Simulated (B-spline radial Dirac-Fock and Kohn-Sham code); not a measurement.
## Conversion-electron coefficients: Bh, 15.8 keV

Z = 107 (bohrium), transition energy 15.8 keV. Method: a Dirac-Hartree-Slater potential of the neutral atom with a Latter tail (no hole, which puts coefficients of high multipoles low close above an edge), finite nucleus with surface currents. Computed with a radial finite-basis atomic code. The K shell is not open to conversion at this energy. Subshells that would emit electrons below 1 keV are left out.

```tsv
subshell	electron energy (keV)	E1	E3	E4	E5	M4
M1	6.82	0.297	45500	840000	1.28e+07	5.59e+08
M2	7.26	0.579	8.26e+06	4.18e+08	1.05e+10	5.80e+06
M3	9.29	1.22	5.89e+06	2.75e+08	6.82e+09	3.45e+10
M4	10.00	0.931	1.56e+06	2.07e+09	3.86e+11	2.18e+08
M5	10.36	1.14	3.22e+06	2.43e+09	3.82e+11	1.56e+10
total		5.71	2.77e+07	7.88e+09	1.33e+12	7.58e+10
```

Problem. For a pure M4 transition, what fraction of decays emits a photon?

Solution. 1/(1 + α) = 1.32e-11 with the total α = 7.58e+10; the total includes the outer subshells that are not listed.
